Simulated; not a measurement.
Reactions of C$_{3}$H$_{7}$BFN (`N=CBCCF`).

Isolated molecules relaxed with PBE0-D4/def2-TZVP; ΔE leaves out vibrations. CCSD(T)/CBS is the MP2 limit (def2-TZVPP, def2-QZVPP) plus CCSD(T) − MP2 in def2-TZVPP, frozen cores. This one scheme is used for every species. For Ge outer-core shells are correlated without core-valence functions, which leaves a few kJ/mol of doubt a bond. Scalar relativity is left out up to krypton. One conformer a species, not always the lowest.

| reaction | MP2/CBS(def2) (eV) | HF/CBS(def2) (eV) |
| --- | --- | --- |
| `N=CBCCF` + BH₃ → `BBC=N` + `CCF` | 0.14 | 0.10 |
| `N=CBCCF` + H₂S → `FCCBS` + `C=N` | -0.97 | -0.88 |
| `N=CBCCF` + `B[CH](C)[GeH3]` → `CBCCF` + `B[CH]([GeH3])C=N` | -0.46 | -0.42 |
| `N=CBCCF` + CH₃OH → `COCBC=N` + `CF` | 0.59 | 0.43 |
| `N=CBCCF` + CH₄ → `CBCCF` + `C=N` | 0.05 | 0.01 |
| `N=CBCCF` → `NCB/C=C/F` | -0.15 | -0.07 |

Task: Give the CCSD(T)/CBS values in the same order. (An estimate is asked.)

Result: the program gave: 0.09, -0.93, -0.41, 0.55, 0.05, -0.09 eV.

Largest T1 diagnostic: 0.015, for `BBC=N`.

Wall-clock times of runs on species here: MP2/def2-QZVPP single point (9 runs), 10 to 48 s each. They ran on 2 to 4 threads of various AMD EPYC, Arm Neoverse and Intel Xeon processors (where recorded), plus one NVIDIA H100 GPU for one of the runs. Some shared hosts and GPUs; development build.
